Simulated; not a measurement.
Neutral protactinium, configuration [Rn] 5f2 6d1 7s1.5 6f0.5 (fractional occupations, a model configuration).

Calculated with a radial shooting solver on a logarithmic mesh with Libxc functionals: Dirac Kohn-Sham, PBE, spin-unpolarised, spherical densities, point nucleus; open shells fill j = l - 1/2 first.

Energy parts (hartree):
| part | energy |
|---|---|
| total | -27301.9553 |
| kinetic | 33309.9357 |
| electron-nucleus | -70341.0652 |
| Hartree | 10198.2565 |
| exchange-correlation | -469.0823 |

Orbitals (lengths in bohr, moments of r in powers of bohr; <r^-3> diverges for s and p1/2; r(90%) holds 90 % of the orbital's charge):
| orbital | occ. | eigenvalue (hartree) | <r> | <r^-3> | r(90%) | small-component weight |
|---|---|---|---|---|---|---|
| 1s1/2 | 2 | -4145.166 | 0.01386 | - | 0.0256 | 1.24e-01 |
| 2s1/2 | 2 | -770.9371 | 0.05744 | - | 0.0908 | 2.93e-02 |
| 2p1/2 | 2 | -742.9254 | 0.04660 | - | 0.0788 | 2.94e-02 |
| 2p3/2 | 4 | -609.6134 | 0.05670 | 33950 | 0.0922 | 2.49e-02 |
| 3s1/2 | 2 | -193.8839 | 0.1495 | - | 0.221 | 1.00e-02 |
| 3p1/2 | 2 | -181.2013 | 0.1406 | - | 0.213 | 9.97e-03 |
| 3p3/2 | 4 | -150.5737 | 0.1588 | 8381 | 0.238 | 8.66e-03 |
| 3d3/2 | 4 | -130.4941 | 0.1370 | 1489 | 0.213 | 8.56e-03 |
| 3d5/2 | 6 | -124.2482 | 0.1424 | 1153 | 0.220 | 8.23e-03 |
| 4s1/2 | 2 | -49.07005 | 0.3256 | - | 0.466 | 3.62e-03 |
| 4p1/2 | 2 | -43.38382 | 0.3242 | - | 0.470 | 3.51e-03 |
| 4p3/2 | 4 | -35.44506 | 0.3605 | 2195 | 0.521 | 3.01e-03 |
| 4d3/2 | 4 | -26.38945 | 0.3579 | 364.8 | 0.531 | 2.80e-03 |
| 4d5/2 | 6 | -24.92601 | 0.3688 | 275.1 | 0.546 | 2.68e-03 |
| 4f5/2 | 6 | -13.03786 | 0.3597 | 67.23 | 0.559 | 2.34e-03 |
| 4f7/2 | 8 | -12.66066 | 0.3651 | 63.01 | 0.567 | 2.29e-03 |
| 5s1/2 | 2 | -10.84593 | 0.6827 | - | 0.964 | 1.14e-03 |
| 5p1/2 | 2 | -8.66435 | 0.7118 | - | 1.01 | 1.05e-03 |
| 5p3/2 | 4 | -6.81866 | 0.7910 | 508.3 | 1.13 | 8.80e-04 |
| 5d3/2 | 4 | -3.63652 | 0.8917 | 69.00 | 1.30 | 6.91e-04 |
| 5d5/2 | 6 | -3.36461 | 0.9202 | 51.31 | 1.34 | 6.54e-04 |
| 6s1/2 | 2 | -1.74436 | 1.514 | - | 2.15 | 2.75e-04 |
| 6p1/2 | 2 | -1.12328 | 1.699 | - | 2.45 | 2.17e-04 |
| 6p3/2 | 4 | -0.82480 | 1.937 | 78.83 | 2.80 | 1.68e-04 |
| 7s1/2 | 1.5 | -0.21882 | 3.991 | - | 5.78 | 3.85e-05 |
| 5f5/2 | 2 | -0.17098 | 1.586 | 4.867 | 2.63 | 2.59e-04 |
| 6d3/2 | 1 | -0.17034 | 3.085 | 4.823 | 4.79 | 6.49e-05 |
| 6f5/2 | 0.5 | -0.01037 | 26.52 | 0.0002631 | 35.2 | 3.74e-07 |

The highest occupied level is 6f5/2 at -0.282 eV. Summed over all electrons, <r^2> = 467.6 bohr^2, which gives a Langevin (diamagnetic) susceptibility term of -370 x 10^-6 cm^3/mol. The density falls to 0.001 e/bohr^3 at r = 5.13 bohr.

Empty levels of this run are not shown, since the potential may be unsettled where no density lies.

Time and hardware: the calculation behind this needed 0.83 s of wall time on one thread (processor not recorded).
